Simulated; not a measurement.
Consider the formal exchange of groups at the Si–C bond: `C#C[SiH2][CH](F)[AlH2]` + `CCN` → `C#C[SiH2]CN` + `C[CH](F)[AlH2]`.

Isolated molecules relaxed with PBE0-D4/def2-TZVP; ΔE leaves out vibrations. CCSD(T)/CBS is the MP2 limit (def2-TZVPP, def2-QZVPP) plus CCSD(T) − MP2 in def2-TZVPP, frozen cores. DFT in def2-TZVPP. Each species was taken in one conformer, which may not be the lowest.

`C#C[SiH2][CH](F)[AlH2]`:

Cartesian coordinates in Å:
```
C -0.785 -1.445 -1.424
C -0.437 -1.344 -0.266
Si 0.159 -0.697 1.373
C 0.217 1.115 0.899
F -0.976 1.755 1.288
Al 0.298 0.891 -1.112
H -1.115 -1.602 -2.428
H 1.500 -1.290 1.599
H -0.802 -1.100 2.427
H 1.061 1.653 1.339
H 1.737 0.547 -1.695
H -0.858 1.517 -1.999
```

`CCN`:

Z-matrix (Å, degrees):
```
C
C 1 1.521
H 1 1.094 2 110.9
H 1 1.094 2 111.5 3 120.1
H 1 1.094 2 110.9 3 -119.7
N 2 1.454 1 115.8 3 59.8
H 2 1.095 1 109.6 3 -178.0
H 2 1.095 1 109.6 3 -62.3
H 6 1.013 2 110.3 1 -58.7
H 6 1.013 2 110.3 1 58.7
```

`C#C[SiH2]CN`:

Cartesian coordinates in Å:
```
C 0.446 -2.068 -1.738
C -0.117 -1.082 -1.328
Si -0.930 0.412 -0.652
C -0.271 0.702 1.084
N 1.182 0.789 1.055
H 0.937 -2.938 -2.110
H -0.627 1.556 -1.546
H -2.398 0.178 -0.618
H -0.683 1.659 1.424
H -0.682 -0.071 1.754
H 1.584 -0.065 0.690
H 1.560 0.929 1.983
```

`C[CH](F)[AlH2]`:

Z-matrix (Å, degrees):
```
C
C 1 1.515
H 1 1.094 2 110.9
H 1 1.093 2 111.9 3 120.4
H 1 1.094 2 110.1 3 -119.4
F 2 1.410 1 108.5 3 -56.3
Al 2 1.991 1 114.8 3 -179.1
H 2 1.100 1 108.2 3 57.9
H 7 1.590 2 117.7 1 -66.8
H 7 1.584 2 120.9 1 112.4
```

| level | ΔE (kJ/mol) |
| --- | --- |
| r2SCAN-D4 | 31.6 |
| PBE0-D4 | 30.9 |

Q: What does CCSD(T)/CBS give? (Best estimate.)

A: the program gave: +24.0 kJ/mol. The listed levels differ from it by 7.6, 6.9 kJ/mol.

Largest T1 diagnostic among the species: 0.013.

In def2-TZVPP, CCSD(T) changes the Hartree–Fock value by +19.5 kJ/mol (the triples alone add +4.1 kJ/mol) and MP2 changes it by +19.0 kJ/mol. The D4 term adds +7.0 kJ/mol with B3LYP and +3.5 kJ/mol with PBE0; it sums over pairs of atoms, weighted by their polarisabilities, and B3LYP, whose exchange is more repulsive, gets the larger term.

B3LYP here is the variant with VWN-RPA as its local correlation; programs differ in this.

CCSD(T)/CBS has its own doubt, a few kJ/mol and more with outer-core shells, so smaller differences from it don't rank the levels.

Wall times of runs on species here (10 to 12 atoms): PBE0-D4/def2-TZVPP single point (4 runs), 1.2 to 4.4 s each on 2 to 4 threads; r2SCAN-D4/def2-TZVPP single point (4 runs), 2 to 7 s each on 2 to 4 threads; MP2/def2-QZVPP single point (4 runs), 8.5 to 35 s each on 2 to 4 threads; PBE0-D4/def2-TZVP relaxation (4 runs), 7.5 to 58 s each on 2 to 4 threads; CCSD(T)/def2-TZVPP single point (4 runs), 19 s to 5 min each on 2 to 4 threads; PBE0-D4/def2-TZVP vibrational analysis (2 runs), 47 s to 2.4 min each on 2 threads. They ran on Arm Neoverse V1 or Intel Xeon 6975P-C (where recorded). Some hosts were shared, so the times are rough. The program was a development build.
